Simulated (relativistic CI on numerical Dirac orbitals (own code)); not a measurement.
Calculated at this level of theory: Dirac-Coulomb-Breit CI, separate exchange-only KLI orbitals for each configuration, a model potential for QED, unscaled Slater integrals (own radial code, finite nucleus).

The strongest absorption lines from the ground level of an ion, among the configurations computed and to levels below about 2600 eV (vacuum wavelength in Å, gf): 6.2080 (0.13), 8.1782 (0.8), 16.276 (2), 32.350 (1.6), 48.939 (0.038).

Question: Which ion is it?
A. Ds74+
B. Fm66+
C. Fm64+
D. Db69+

Answer: C. Fm64+ has 36 electrons and the ground level 4s2 4p6 1S_0; the strongest line goes to 4s2 4p5 4d 3D°_1. The pattern of lines fixes the number of electrons, and along that sequence the line energies rise steadily with the charge (about as its square where n changes within one kind of shell, about linearly where n is kept but much faster in heavy ions where fine structure, which grows about as Z⁴, sets the gap, and irregularly where shells cross), which fixes Z. Configurations outside the model, such as inner-shell arrays, can give stronger lines. At this charge energies of transitions that change n are usually good to better than 1 %, and those within a shell (Δn = 0) to a few per cent.

LS names give the leading component of a level, which can be under half, so a name can repeat, a term be missing and a line seem to break the LS rules.

Run time: the run behind this took 2.1 s of wall time on one thread of Arm Neoverse N1. The host was shared with other jobs, which can slow a run.
